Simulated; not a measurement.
`[NH2][Zn][AlH][Cl]` + `CO[SiH3]` → `[CH3][AlH][Cl]` + `[NH2][Zn][O][SiH3]`  (redistribution)

Calculated with an electronic-structure code (gas phase, PBE0-D4/def2-TZVP geometries, no zero-point term in ΔE). CCSD(T)/CBS is the MP2 limit (def2-TZVPP, def2-QZVPP) plus CCSD(T) − MP2 in def2-TZVPP, frozen cores. Functionals use def2-TZVPP. Scalar relativity is left out up to krypton. Each species was taken in one conformer, which may not be the lowest.

```csv
species,r2SCAN-D4 energy (Eh)
`[NH2][Zn][AlH][Cl]`,-2538.60563
`CO[SiH3]`,-406.41505
`[CH3][AlH][Cl]`,-743.16696
`[NH2][Zn][O][SiH3]`,-2201.90039
```

Work out ΔE.

ΔE = (-743.16696) + (-2201.90039) − (-2538.60563) − (-406.41505) = -0.04667 Eh = -122.5 kJ/mol. CCSD(T)/CBS gives -129.3 kJ/mol.

Largest T1 diagnostic among the species: 0.015.

From BLYP to BHLYP (50 % exact exchange), in def2-TZVPP and without D4, ΔE moves by −8.4 kJ/mol. Leaving LDA and LC-ωPBE aside and taking each functional with its dispersion term where it has one, the values, not all of them listed here, spread over 21.2 kJ/mol, from PBE-QIDH to revPBE-D4.

Wall-clock times of runs on species here (7 to 9 atoms): revPBE-D4/def2-TZVPP single point (4 runs), 1.7 to 2.6 s each; PBE0-D4/def2-TZVP vibrational analysis (4 runs), 58 s to 2.1 min each. They ran on 2 to 4 threads of Arm Neoverse V1 or Arm Neoverse V2 (where recorded). Some hosts were shared, so the times are rough. The program was a development build.
